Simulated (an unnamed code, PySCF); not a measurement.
Gas-phase reaction 6 R1 → P1, each structure at its B3LYP-D3(BJ)/def2-TZVP stationary point, reached from a drawn start (curvature not checked).
P1, F6H6 (SMILES F.F.F.F.F.F) (charge 0, multiplicity 1):
```csv
atom,x (Å),y (Å),z (Å)
F,2.4462,-0.0251,0.0000
H,1.9814,0.8252,0.0000
F,1.2448,2.1059,0.0000
H,0.2761,2.1284,0.0000
F,-1.2014,2.1309,0.0000
H,-1.7053,1.3033,0.0000
F,-2.4462,0.0251,0.0000
H,-1.9814,-0.8252,0.0000
F,-1.2448,-2.1059,0.0000
H,-0.2761,-2.1284,0.0000
F,1.2014,-2.1309,0.0000
H,1.7053,-1.3033,0.0000
```
R1: HF (SMILES F), charge 0, multiplicity 1.

P less R. No zero-point or thermal terms. One arrangement of each flexible species, with no search for the lowest. No counterpoise correction.

Frozen-core correlation throughout.

Codes used: unnamed code (Gaussian orbitals); PySCF for the D3/D4 terms. Each number belongs to the level named beside it.

```csv
level,reaction energy (kJ/mol)
PBE/def2-TZVPPD,-221.8
PBE-D3(BJ)/def2-TZVPPD,-230.2
PBE-D4/def2-TZVPPD,-228.9
r2SCAN-D3(BJ)/def2-TZVPPD,-227.4
CAM-B3LYP-D3(BJ)/def2-TZVPPD,-235.6
CAM-B3LYP-D4/def2-TZVPPD,-235.5
MP2/aug-cc-pVDZ,-195.7
MP2/aug-cc-pVQZ,-197.3
CCSD/aug-cc-pVDZ,___
```

Q: What belongs in the gaps?

A: 
- CCSD/aug-cc-pVDZ, reaction energy (kJ/mol): -183.3

The unnamed code is a first-principles code.
